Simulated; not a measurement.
Reactions of H$_{5}$NSSi, SMILES `N[SiH2]S`.

Calculated with an electronic-structure code (gas phase, PBE0-D4/def2-TZVP geometries, no zero-point term in ΔE). CCSD(T)/CBS is the MP2 limit (def2-TZVPP, def2-QZVPP) plus CCSD(T) − MP2 in def2-TZVPP, frozen cores. This one scheme is used for every species, atoms too. Functionals use def2-TZVPP. No spin–orbit coupling; open shells (•) take unrestricted orbitals. Spin–orbit coupling would lower the free atoms: a little for S, Si. One conformer a species, not always the lowest.

```csv
reaction,CCSD(T)/CBS(def2) (kJ/mol)
`N[SiH2]S` + `C[SiH2]O` → `C[SiH2]O[SiH2]N` + H₂S,-66
`N[SiH2]S` + `CF` → `FC[SiH2]S` + NH₃,?
`N[SiH2]S` + `[SiH3]S` → `[SiH3]S[SiH2]S` + NH₃,-17
`N[SiH2]S` → 5 H• + N• + S• + Si•,2530
`N[SiH2]S` + H₂ → `N[SiH3]` + H₂S,48
`N[SiH2]S` → `NS` + `[SiH2]`,451
`N[SiH2]S` + `[CH3]`• → `N[SiH2][S]`• + CH₄,-73
`N[SiH2]S` → H• + `N[SiH2][S]`•,?
`N[SiH2]S` + `BNC` → `BN(C)[SiH2]S` + NH₃,?
`N[SiH2]S` + `SS` → `N[SiH2]SS` + H₂S,-9
```

Problem. Fill in the missing values. (An estimate is asked.)

Solution. The calculation gave: `N[SiH2]S` + `CF` → `FC[SiH2]S` + NH₃: +70.2 kJ/mol; `N[SiH2]S` → H• + `N[SiH2][S]`•: +398.9 kJ/mol; `N[SiH2]S` + `BNC` → `BN(C)[SiH2]S` + NH₃: +13.2 kJ/mol.

Largest T1 diagnostic: 0.017, for `N[SiH2][S]`•.

Wall times of runs on species here (2 to 14 atoms): PBE0-D4/def2-TZVPP single point (20 runs), 0.05 to 13 s each; MP2/def2-QZVPP single point (9 runs), 4.6 to 47 s each. They ran on 2 to 4 threads of various AMD EPYC, Arm Neoverse and Intel Xeon processors (where recorded). Some hosts were shared, and the program was a development build.
